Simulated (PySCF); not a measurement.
Which level of theory gave which numbers?

C3H9Cl3Si2.
SMILES: `C[Si](C)(Cl)[Si](C)(Cl)Cl`

The closed-shell ground state was solved 3 times with PySCF (density fitting, gas phase), always with PBE0, in these basis sets: 6-31G*, STO-3G and def2-SVPD. Isolated species at its PBE0-D3(BJ)/def2-SVP geometry (one conformer only).

```json
{"row": "P", "total energy (Eh)": "-2078.0216", "HOMO (eV)": "-7.79", "LUMO (eV)": "-0.45", "dipole (D)": "1.88"}
{"row": "Q", "total energy (Eh)": "-2078.5885", "HOMO (eV)": "-7.72", "LUMO (eV)": "-0.23", "dipole (D)": "2.13"}
{"row": "R", "total energy (Eh)": "-2055.6537", "HOMO (eV)": "-6.08", "LUMO (eV)": "2.67", "dipole (D)": "2.62"}
```

Q: Which basis belongs to which row?

A: P = def2-SVPD, Q = 6-31G*, R = STO-3G. From the lowest total energy up: 6-31G* (150 functions) 0 eV; def2-SVPD (261 functions) +15.43 eV; STO-3G (69 functions) +624.09 eV.

The values belong to the conformer `[CH3:1][Si:2]([CH3:3])([Cl:4])[Si:5]([CH3:6])([Cl:7])[Cl:8]`: C1–Si2–Si5–C6 71°.

Timing: 3 timed runs behind this (inputs of 17 atoms) needed 6.7 to 61 s of wall time each, on one thread of Intel Xeon 6975P-C (where recorded). Some hosts were shared, so the times are rough.
